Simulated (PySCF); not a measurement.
Species: C5H8FNSi.
SMILES with atom numbers: `[CH3:1][SiH2:2][n:3]1[cH:4][cH:5][cH:6][c:7]1[F:8]` (hydrogens: H9, H10, H11 on C1; H12, H13 on Si2; H14 on C4; H15 on C5; H16 on C6)

The same species was optimised twice, with GFN2-xTB and with PBE0-D3(BJ)/def2-SVP (PySCF), and the same property calculations (PySCF, gas phase) were run on both structures.

```json
{"coordinate": "C1–Si2 (Å)", "GFN2-xTB": "1.894", "PBE0-D3(BJ)/def2-SVP": "1.864", "change": "-0.030"}
{"coordinate": "Si2–N3 (Å)", "GFN2-xTB": "1.763", "PBE0-D3(BJ)/def2-SVP": "1.785", "change": "+0.022"}
{"coordinate": "N3–C4 (Å)", "GFN2-xTB": "1.372", "PBE0-D3(BJ)/def2-SVP": "1.389", "change": "+0.017"}
{"coordinate": "C7–F8 (Å)", "GFN2-xTB": "1.344", "PBE0-D3(BJ)/def2-SVP": "1.327", "change": "-0.017"}
{"coordinate": "C4–C5 (Å)", "GFN2-xTB": "1.360", "PBE0-D3(BJ)/def2-SVP": "1.372", "change": "+0.012"}
{"coordinate": "C5–C6 (Å)", "GFN2-xTB": "1.419", "PBE0-D3(BJ)/def2-SVP": "1.430", "change": "+0.011"}
{"coordinate": "C6–C7 (Å)", "GFN2-xTB": "1.358", "PBE0-D3(BJ)/def2-SVP": "1.367", "change": "+0.009"}
{"coordinate": "N3–C7 (Å)", "GFN2-xTB": "1.359", "PBE0-D3(BJ)/def2-SVP": "1.365", "change": "+0.006"}
{"coordinate": "C1–Si2–N3 (°)", "GFN2-xTB": "108.4", "PBE0-D3(BJ)/def2-SVP": "109.9", "change": "+1.5"}
{"coordinate": "Si2–N3–C4 (°)", "GFN2-xTB": "128.9", "PBE0-D3(BJ)/def2-SVP": "127.7", "change": "-1.2"}
{"coordinate": "N3–C4–C5 (°)", "GFN2-xTB": "109.8", "PBE0-D3(BJ)/def2-SVP": "108.9", "change": "-0.9"}
{"coordinate": "C6–C7–F8 (°)", "GFN2-xTB": "129.5", "PBE0-D3(BJ)/def2-SVP": "130.3", "change": "+0.8"}
{"coordinate": "C4–N3–C7 (°)", "GFN2-xTB": "105.8", "PBE0-D3(BJ)/def2-SVP": "106.5", "change": "+0.7"}
{"coordinate": "Si2–N3–C7 (°)", "GFN2-xTB": "125.3", "PBE0-D3(BJ)/def2-SVP": "125.8", "change": "+0.5"}
{"coordinate": "N3–C7–F8 (°)", "GFN2-xTB": "118.5", "PBE0-D3(BJ)/def2-SVP": "118.1", "change": "-0.4"}
{"coordinate": "C4–C5–C6 (°)", "GFN2-xTB": "107.4", "PBE0-D3(BJ)/def2-SVP": "107.9", "change": "+0.5"}
{"coordinate": "C1–Si2–N3–C4 (°)", "GFN2-xTB": "119", "PBE0-D3(BJ)/def2-SVP": "118", "change": "-1"}
```

Rotational constants: A = 3008, B = 1382, C = 1058 MHz (GFN2-xTB) against A = 3009, B = 1358, C = 1040 MHz (PBE0-D3(BJ)/def2-SVP). Point groups within 0.08 Å: C1 and C1.

On the GFN2-xTB structure: isotropic polarisability (au) 87.7 [CAM-B3LYP/def2-SVPD]; HOMO (eV) -7.42 [CAM-B3LYP/def2-SVPD]; LUMO (eV) 1.11 [CAM-B3LYP/def2-SVPD]; dipole (D) 1.86 [CAM-B3LYP/def2-SVPD].

**Question.** What do these properties become on the PBE0-D3(BJ)/def2-SVP structure?

**Answer.** 
| property | level | on GFN2-xTB | on PBE0-D3(BJ)/def2-SVP | change |
| --- | --- | --- | --- | --- |
| isotropic polarisability (au) | CAM-B3LYP/def2-SVPD | 87.7 | 89.5 | +1.8 |
| HOMO (eV) | CAM-B3LYP/def2-SVPD | -7.42 | -7.40 | +0.02 |
| LUMO (eV) | CAM-B3LYP/def2-SVPD | 1.11 | 1.09 | -0.02 |
| dipole (D) | CAM-B3LYP/def2-SVPD | 1.86 | 1.81 | -0.05 |
| energy, GFN2-xTB geometry as zero (kcal/mol) | CAM-B3LYP/def2-SVPD | 0.0 | -1.6 | -1.6 |

The heavy atoms differ by 0.023 Å rms after alignment. Among bonds between heavy atoms C1–Si2 changes most (-0.030 Å). Changes are differences of the printed values. Neither structure is proved a minimum here.

The values belong to the conformer `[CH3:1][SiH2:2][n:3]1[cH:4][cH:5][cH:6][c:7]1[F:8]`: C1–Si2–N3–C4 118°.

Wall times with 16 atoms in the input: TDDFT CAM-B3LYP/def2-SVPD (2 runs), 59 s to 2.2 min each; PBE0-D3(BJ)/def2-SVP geometry optimisation, 3.5 min. They ran on one thread (processor not recorded). This isn't a like-for-like benchmark.
